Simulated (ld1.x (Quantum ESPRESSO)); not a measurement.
**Logarithmic derivatives: zirconium, RRKJ**

ld1.x (Quantum ESPRESSO) 7.5 input, shortened:

```
&input
   title='Zr', zed=40., rel=1, dft='PBESOL', iswitch=3,
   config='[Kr] 4d2 5s1 5p1'
 /
 &inputp
   pseudotype=2, tm=.false., rho0=0.02, lloc=2,
   nlcc=.false.
 /
3
4S  1  0   2.00   0.00  1.20  1.20  0.0
4P  2  1   6.00   0.00  2.00  2.00  0.0
4D  3  2   2.00   0.00  1.70  1.70  0.0
 &test
   configts(1)='4s2 4p6 4d2 5s1 5p1'
 /
```

Occupied shells without a wave of their own: 5p, 5s. They enter only through the test configuration that unscreens the potential.

The phase is arctan(r·u′/u) with u = r·R(r), unwrapped; energies in Ry, scanned from -6 to 5 Ry. A pole is an energy at which the radial function vanishes at the test radius. The pseudo phase is shifted by a multiple of π to meet the all-electron one at the reference energy, and phase errors are pseudo minus all-electron; the curves can meet again beyond the range given. Levels narrower than the energy grid can be missing from the lists of poles.

Question: For each channel, where are the poles, and over which energies does the pseudopotential scatter like the atom?

Answer:

```json
{"channel": "s", "radius (bohr)": "2.21", "reference energy (Ry)": "-4.09", "poles, all-electron": "-3.79", "poles, pseudo": "-3.79", "unbroken range about the reference energy with phases within 0.05 rad": "below 0.6", "phase error 1 Ry above the reference energy (rad)": "+0.001"}
{"channel": "p", "radius (bohr)": "2.21", "reference energy (Ry)": "-2.47", "poles, all-electron": "-1.93", "poles, pseudo": "-1.93", "unbroken range about the reference energy with phases within 0.05 rad": "below 1.9", "phase error 1 Ry above the reference energy (rad)": "-0.000"}
{"channel": "d", "radius (bohr)": "2.21", "reference energy (Ry)": "-0.34", "poles, all-electron": "1.09", "poles, pseudo": "1.09", "unbroken range about the reference energy with phases within 0.05 rad": "below 4.8", "phase error 1 Ry above the reference energy (rad)": "-0.000"}
```

Phases in the d channel:

| E (Ry) | all-electron | pseudo |
| --- | --- | --- |
| -6.00 | 1.376 | 1.376 |
| -5.48 | 1.365 | 1.365 |
| -4.96 | 1.353 | 1.353 |
| -4.44 | 1.337 | 1.337 |
| -3.92 | 1.318 | 1.318 |
| -3.40 | 1.294 | 1.294 |
| -2.88 | 1.260 | 1.260 |
| -2.36 | 1.210 | 1.210 |
| -1.84 | 1.126 | 1.126 |
| -1.32 | 0.954 | 0.954 |
| -0.80 | 0.446 | 0.445 |
| -0.28 | -0.767 | -0.767 |
| 0.24 | -1.315 | -1.315 |
| 0.76 | -1.502 | -1.503 |
| 1.28 | -1.601 | -1.601 |
| 1.80 | -1.670 | -1.671 |
| 2.32 | -1.732 | -1.733 |
| 2.84 | -1.797 | -1.800 |
| 3.36 | -1.882 | -1.886 |
| 3.88 | -2.011 | -2.021 |
| 4.40 | -2.258 | -2.281 |
| 4.92 | -2.823 | -2.885 |

Time and hardware: the calculation behind this took 3.1 s of wall time on one thread (processor not recorded).
